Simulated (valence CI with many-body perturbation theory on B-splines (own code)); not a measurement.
## Level structure of Rf³⁹⁺

Computed by configuration interaction combined with many-body perturbation theory (CI+MBPT): five valence electrons over a frozen Dirac-Fock core [Kr] 4d10 4f14, a basis of 9 s, 9 p, 8 d, 6 f, 3 g, 1 h functions for each j, with the one-electron correlation potential Σ1 (screened to all orders), the two-electron term Σ2, the three-electron term Σ3, Breit, model QED; selected single and double excitations, second order for the rest (own B-spline code, finite nucleus).

No measured spectrum was set against this ion. As an estimate, large intervals hold to a few tenths of a per cent, small ones and those within an open d or f shell to about a per cent. The list stops below the first excitations out of the core. The start configuration was taken from a lighter ion of the sequence.

Levels 1 to 9 of 9, with energies above the lowest level, (5s^2 5p1/2^2 5p3/2) J=3/2. "Leading %" is the weight of the configuration and term that name the level; weights of strongly mixed levels are sums over their largest components and can fall short. In the jj column 3d3/2^4 stands for four electrons in 3d with j = 3/2. Lifetimes count E1, E2, E3, M1 and M2 decay at the calculated energies, and are blank where another channel may lead or the interval is too uncertain; long ones can be off by a factor of two.

| No. | Configuration | Term | J | E (eV) | Leading % | Lifetime | Leading jj |
| --- | --- | --- | --- | --- | --- | --- | --- |
| 1 | 5s²5p³ | ²P° | 3/2 | 0.00 | 49 |  | 5s^2 5p1/2^2 5p3/2 (100 %) |
| 2 | 5s²5p²5d | ²D | 3/2 | 143.03 | 42 | 24.9 ps | 5s^2 5p1/2^2 5d3/2 (99 %) |
| 3 | 5s²5p³ | ⁴S° | 3/2 | 155.80 | 55 | 28.1 ns | 5s^2 5p1/2 5p3/2^2 (99 %) |
| 4 | 5s²5p³ | ²D° | 5/2 | 159.79 | 99 | 67.9 ns | 5s^2 5p1/2 5p3/2^2 (99 %) |
| 5 | 5s²5p³ | ²P° | 1/2 | 165.14 | 99 | 38.5 ns | 5s^2 5p1/2 5p3/2^2 (99 %) |
| 6 | 5s²5p²5d | ²D | 5/2 | 176.44 | 34 | 2.00 ps | 5s^2 5p1/2^2 5d5/2 (99 %) |
| 7 | 5s5p⁴ | ⁴P | 5/2 | 249.74 | 68 | 2.56 ps | 5s 5p1/2^2 5p3/2^2 (97 %) |
| 8 | 5s5p⁴ | ²S | 1/2 | 261.26 | 62 | 1.17 ps | 5s 5p1/2^2 5p3/2^2 (96 %) |
| 9 | 5s5p⁴ | ²P | 3/2 | 262.20 | 47 | 574 fs | 5s 5p1/2^2 5p3/2^2 (94 %) |

The ionisation energy to 5s²5p² ³P0 of the next ion comes out as 1458.1 eV. All 9 levels together are meant to be complete up to 290.46 eV.

The calculation behind this took 2.1 min of wall time on one thread of Arm Neoverse V2. The host was shared with other jobs.
